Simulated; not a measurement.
The numbers below are computed, except where a source is named.
Species: Mc I. Configuration: [Rn] 5f14 6d9 7s2 7p3 7d1 (a chosen configuration; the ground configuration is not known).

Code: a radial shooting solver on a logarithmic mesh with Libxc functionals. Model: scalar-relativistic Kohn-Sham, PBE, spin-polarised, spherical densities, finite nucleus; open shells are filled with parallel spins first (spin-orbit coupling, left out, can overturn this in heavy ions); Fermi nuclear charge, rms radius 6.1 fm (estimated from 0.836 A^(1/3) + 0.57 fm).

Energy parts (eV):
part                       energy
total                 -1372152.65
kinetic                1862083.33
electron-nucleus      -3696873.53
Hartree                 482181.89
exchange-correlation    -19544.35

Orbitals (lengths in bohr, moments of r in powers of bohr; r(max) is where P^2 peaks):
1s up: occ. 1; eigenvalue (eV) -206861.7; <1/r> 201.2; r(max) 0.004877; <r> 0.009300
1s down: occ. 1; eigenvalue (eV) -206861.7; <1/r> 201.2; r(max) 0.004877; <r> 0.009300
2s up: occ. 1; eigenvalue (eV) -42702.89; <1/r> 47.48; r(max) 0.03246; <r> 0.03910
2s down: occ. 1; eigenvalue (eV) -42702.82; <1/r> 47.48; r(max) 0.03246; <r> 0.03910
2p up: occ. 3; eigenvalue (eV) -31427.66; <1/r> 32.56; r(max) 0.03070; <r> 0.04012
2p down: occ. 3; eigenvalue (eV) -31427.59; <1/r> 32.56; r(max) 0.03070; <r> 0.04012
3s up: occ. 1; eigenvalue (eV) -11532.13; <1/r> 16.76; r(max) 0.09458; <r> 0.1025
3s down: occ. 1; eigenvalue (eV) -11532.09; <1/r> 16.76; r(max) 0.09458; <r> 0.1025
3p up: occ. 3; eigenvalue (eV) -8536.295; <1/r> 12.76; r(max) 0.1042; <r> 0.1131
3p down: occ. 3; eigenvalue (eV) -8536.253; <1/r> 12.76; r(max) 0.1042; <r> 0.1131
3d up: occ. 5; eigenvalue (eV) -6820.157; <1/r> 11.41; r(max) 0.08664; <r> 0.1048
3d down: occ. 5; eigenvalue (eV) -6820.101; <1/r> 11.41; r(max) 0.08664; <r> 0.1048
4s up: occ. 1; eigenvalue (eV) -3349.824; <1/r> 7.304; r(max) 0.2100; <r> 0.2186
4s down: occ. 1; eigenvalue (eV) -3349.753; <1/r> 7.304; r(max) 0.2100; <r> 0.2186
4p up: occ. 3; eigenvalue (eV) -2381.856; <1/r> 5.822; r(max) 0.2376; <r> 0.2478
4p down: occ. 3; eigenvalue (eV) -2381.791; <1/r> 5.822; r(max) 0.2376; <r> 0.2478
4d up: occ. 5; eigenvalue (eV) -1729.817; <1/r> 5.189; r(max) 0.2407; <r> 0.2562
4d down: occ. 5; eigenvalue (eV) -1729.744; <1/r> 5.189; r(max) 0.2407; <r> 0.2562
4f up: occ. 7; eigenvalue (eV) -1138.460; <1/r> 4.818; r(max) 0.2023; <r> 0.2425
4f down: occ. 7; eigenvalue (eV) -1138.389; <1/r> 4.818; r(max) 0.2023; <r> 0.2425
5s up: occ. 1; eigenvalue (eV) -902.4727; <1/r> 3.470; r(max) 0.4171; <r> 0.4293
5s down: occ. 1; eigenvalue (eV) -902.3203; <1/r> 3.470; r(max) 0.4171; <r> 0.4293
5p up: occ. 3; eigenvalue (eV) -578.1348; <1/r> 2.797; r(max) 0.4818; <r> 0.5004
5p down: occ. 3; eigenvalue (eV) -578.0008; <1/r> 2.797; r(max) 0.4818; <r> 0.5004
5d up: occ. 5; eigenvalue (eV) -338.1007; <1/r> 2.393; r(max) 0.5289; <r> 0.5622
5d down: occ. 5; eigenvalue (eV) -337.9586; <1/r> 2.394; r(max) 0.5289; <r> 0.5622
6s up: occ. 1; eigenvalue (eV) -184.7215; <1/r> 1.606; r(max) 0.8168; <r> 0.8611
6s down: occ. 1; eigenvalue (eV) -184.2793; <1/r> 1.608; r(max) 0.8164; <r> 0.8603
5f up: occ. 7; eigenvalue (eV) -120.2412; <1/r> 1.973; r(max) 0.5767; <r> 0.6555
5f down: occ. 7; eigenvalue (eV) -120.0246; <1/r> 1.975; r(max) 0.5766; <r> 0.6549
6p up: occ. 3; eigenvalue (eV) -93.9388; <1/r> 1.233; r(max) 0.9931; <r> 1.074
6p down: occ. 3; eigenvalue (eV) -93.2504; <1/r> 1.235; r(max) 0.9924; <r> 1.072
6d up: occ. 5; eigenvalue (eV) -29.0812; <1/r> 0.8960; r(max) 1.244; <r> 1.443
6d down: occ. 4; eigenvalue (eV) -27.9971; <1/r> 0.9039; r(max) 1.241; <r> 1.430
7s up: occ. 1; eigenvalue (eV) -24.6687; <1/r> 0.6450; r(max) 1.784; <r> 1.995
7s down: occ. 1; eigenvalue (eV) -22.9332; <1/r> 0.6539; r(max) 1.767; <r> 1.975
7p up: occ. 3; eigenvalue (eV) -8.6785; <1/r> 0.4325; r(max) 2.486; <r> 2.893
7p down: occ. 0; eigenvalue (eV) -6.5351; <1/r> 0.4328; r(max) 2.475; <r> 2.896
7d up: occ. 1; eigenvalue (eV) -0.7279; <1/r> 0.1705; r(max) 5.416; <r> 7.543

The highest occupied level is 7d up at -0.728 eV. The configuration is held as typed, so some empty levels lie below it. Spin moment in Bohr magnetons: 5. Summed over all electrons, <r^2> = 151.7 bohr^2, which gives a Langevin (diamagnetic) susceptibility term of -120 x 10^-6 cm^3/mol. The density falls to 0.001 e/bohr^3 at r = 4.90 bohr. The electron density at the nucleus is 5.385e+07 e/bohr^3 (large components only). The spin density at the nucleus is -197.1 e/bohr^3 (1s -6.7, 2s -3.5, 3s 4.8, 4s 4.6, 5s 1.1, 6s -61.1, 7s -136.3).

Run time: the run behind this took 0.66 s on one thread (processor not recorded).
